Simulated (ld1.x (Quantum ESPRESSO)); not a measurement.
Pseudopotential generation for Pt (Z = 78): PAW, PBE, scalar-relativistic.

```json
{"Element": "platinum", "Generator": "ld1.x (Quantum ESPRESSO) 7.5", "Type": "PAW", "Functional": "PBE", "Relativity": "scalar-relativistic", "Frozen core": "[Xe]", "Valence charge": "24", "Reference configuration": "4f14 5d10 6s0 6p0", "Partial waves": "6s (bound, empty): rcut 2.55, rcutus 2.80 bohr; 6s channel at 0.05 Ry: rcut 2.55, rcutus 2.80 bohr; 6p (bound, empty): rcut 3.55, rcutus 4.05 bohr; 6p channel at 2.9 Ry: rcut 3.55, rcutus 4.05 bohr; 5d (bound): rcut 1.35, rcutus 1.75 bohr; 5d channel at 0.4 Ry: rcut 1.35, rcutus 1.75 bohr; 4f (bound): rcut 0.75, rcutus 0.95 bohr; 4f channel at -4.65 Ry: rcut 0.75, rcutus 0.95 bohr", "Local potential": "all-electron potential smoothed inside 3.25 bohr (lloc = -2)", "Core correction": "Bessel-smoothed model core inside 0.60 bohr", "Augmentation charge": "BESSEL, radius 0.60 bohr"}
```

All-electron outer shells of the reference configuration (PBE, scalar-relativistic, ld1.x):

```
shell  level (eV)  outermost node (bohr)  outermost maximum (bohr)
   5s      -99.40                   0.49                      0.87
   4f      -67.59                      –                      0.38
   5p      -53.73                   0.53                      0.98
   6s       -4.89                   1.15                      2.44
   5d       -4.46                   0.57                      1.28
   6p       -0.56                   1.37                      4.03
```

(1) Does the generator finish with these settings?

Results:

(1) No. ld1.x (Quantum ESPRESSO) 7.5 stopped with "compute_chi: phi_in too large before r_c": the pseudo-wave handed to the routine for χ is out of range inside the radius.

Cost: the calculation behind this lasted 0.21 s of wall time on one thread (processor not recorded).
